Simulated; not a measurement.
Species: Lv I. Configuration: [Rn] 5f14 6d10 7s2 7p4 (a chosen configuration; the ground configuration is not known). Calculated with a radial shooting solver on a logarithmic mesh with Libxc functionals: scalar-relativistic Kohn-Sham, r2SCAN, spin-polarised, spherical densities, finite nucleus; open shells are filled with parallel spins first (spin-orbit coupling, left out, can overturn this in heavy ions); meta-GGA in the generalised Kohn-Sham scheme; Fermi nuclear charge, rms radius 6.12 fm (estimated from 0.836 A^(1/3) + 0.57 fm).

Local quantities along the radius. ELF = 1/(1 + alpha^2) is the electron localisation function; alpha = (tau - tau_W)/tau_unif compares the Pauli kinetic energy density with that of the uniform gas (summed over spins). tau is taken from the large components.

```
   r/bohr * ELF (the largest magnitude, 1, reaches the edge; | marks zero)
 0.001131 |                                                      *
 0.001558 |                                                      *
 0.002146 |                                                      *
 0.002955 |                                                      *
  0.00407 |                                                     *
 0.005604 |                                                  *
 0.007718 |                                     *
  0.01063 |                    *
  0.01464 |                   *
  0.02016 |                                 *
  0.02776 |                                         *
  0.03823 |                                *
  0.05264 |                  *
   0.0725 |                               *
  0.09984 |                                   *
   0.1375 |                  *
   0.1893 |                                 *
   0.2607 |                                 *
   0.3591 |                *
   0.4945 |                                   *
    0.681 |                          *
   0.9378 |                          *
    1.291 |                              *
    1.779 |                        *
    2.449 |                          *
    3.373 |                             *
    4.645 |                    *
    6.397 |   *
    8.809 *
```

On this mesh the ELF has minima near r = 0.012, 0.053, 0.14, 0.36, 0.80, 2.1 bohr, which separate the shells, and maxima near 0.028 (0.76), 0.085 (0.69), 0.22 (0.70), 0.49 (0.65), 1.1 (0.56), 3.4 (0.55).

Run time: the run behind this took 0.39 s of wall time on one thread (processor not recorded).
